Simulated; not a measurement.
All-electron atom: Fr8+ in [Xe] 4f14 5d10 6s1. Method: scalar-relativistic Kohn-Sham, BLYP, spin-polarised, spherical densities, point nucleus; open shells are filled with parallel spins first (spin-orbit coupling, left out, can overturn this in heavy ions); computed with a radial shooting solver on a logarithmic mesh with Libxc functionals.

Radial electron density D(r) = 4 pi r^2 rho(r):

r (bohr),D(r) (e/bohr),spin D(r)
0.000891,14.25,0.00285
0.001029,17.37,0.00346
0.001188,21.09,0.00418
0.001373,25.49,0.00501
0.001585,30.66,0.00597
0.001816,36.30,0.00700
0.002097,43.12,0.00820
0.002422,50.84,0.00952
0.002797,59.40,0.0109
0.00323,68.70,0.0123
0.003731,78.53,0.0136
0.004309,88.56,0.0147
0.004976,98.36,0.0155
0.005747,107.4,0.0158
0.006637,114.9,0.0154
0.007665,120.4,0.0141
0.008852,123.3,0.0120
0.01022,123.3,0.00900
0.01181,120.7,0.00554
0.01363,116.4,0.00221
0.01575,111.8,-0.0000643
0.01804,109.2,-0.000249
0.02083,110.1,0.00259
0.02406,116.5,0.00894
0.02779,128.3,0.0181
0.03209,143.5,0.0277
0.03706,158.0,0.0339
0.0428,167.0,0.0329
0.04943,166.6,0.0229
0.05709,157.1,0.00736
0.06593,143.3,-0.00485
0.07614,133.5,-0.00278
0.08794,134.2,0.0182
0.1016,145.0,0.0483
0.1173,157.1,0.0652
0.1355,158.0,0.0509
0.1564,142.1,0.0154
0.1792,118.0,-0.00230
0.207,97.97,0.0285
0.239,94.64,0.0928
0.2761,104.3,0.122
0.3188,111.3,0.0720
0.3682,103.2,-0.00103
0.4252,81.14,0.0178
0.4911,56.92,0.157
0.5672,40.79,0.286
0.655,34.13,0.244
0.7564,31.55,0.0540
0.8736,27.76,-0.0528
1.009,21.48,0.134
1.165,14.37,0.555
1.346,8.404,0.922
1.554,4.342,0.989
1.78,2.079,0.778
2.056,0.8293,0.448
2.375,0.2748,0.189
2.743,0.07121,0.0572
3.167,0.01348,0.0119
3.658,0.001747,0.00164
4.224,0.0001456,0.000141

D(r) has 4 maxima, at r = 0.00951, 0.0456, 0.127, 0.321 bohr, and minima at 0.0189, 0.0812, 0.228 bohr, inside which lie 1.87, 10.92, 30.07 electrons.

Timing: the calculation behind this needed 0.3 s of wall time on one thread (processor not recorded).
